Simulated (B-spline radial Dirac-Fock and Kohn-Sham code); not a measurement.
# Elastic scattering of 114 eV electrons by the Rf atom

Method: relativistic (Dirac) partial waves in the static field of the Dirac-Fock atom with Furness-McCarthy exchange, without polarisation or absorption potentials. Computed with a radial B-spline solver. Below a few hundred eV the neglected polarisation potential matters, most of all at small angles.

```csv
θ (°),dσ/dΩ (a₀²/sr),Sherman function
5,131,0.006
10,84.1,0.014
15,43.0,0.026
20,18.2,0.042
25,6.14,0.063
30,1.34,0.048
35,0.197,-0.694
40,0.549,-0.398
45,1.15,-0.185
50,1.40,-0.112
55,1.19,-0.072
60,0.725,-0.033
65,0.284,0.053
70,0.0648,0.451
75,0.102,0.209
80,0.286,-0.008
85,0.453,-0.075
90,0.486,-0.137
95,0.377,-0.249
100,0.225,-0.491
105,0.175,-0.638
110,0.329,-0.292
115,0.678,-0.096
120,1.10,-0.022
125,1.39,0.013
130,1.39,0.037
135,1.06,0.064
140,0.547,0.114
145,0.109,0.331
150,0.0643,-0.062
155,0.637,-0.073
160,1.85,-0.043
165,3.50,-0.026
170,5.18,-0.015
175,6.43,-0.007
```

The total elastic cross section is 34.4 a₀², the first transport cross section 10.9 a₀² and the second, weighted with (3/2) sin²θ, 8.98 a₀². The mean deflection is ⟨1 − cos θ⟩ = 0.318, and 15 % of the collisions scatter beyond 90°.

On this grid of angles the cross section has minima near 35°, 70°, 105°, 150°, from interference among the few low partial waves with large phase shifts.
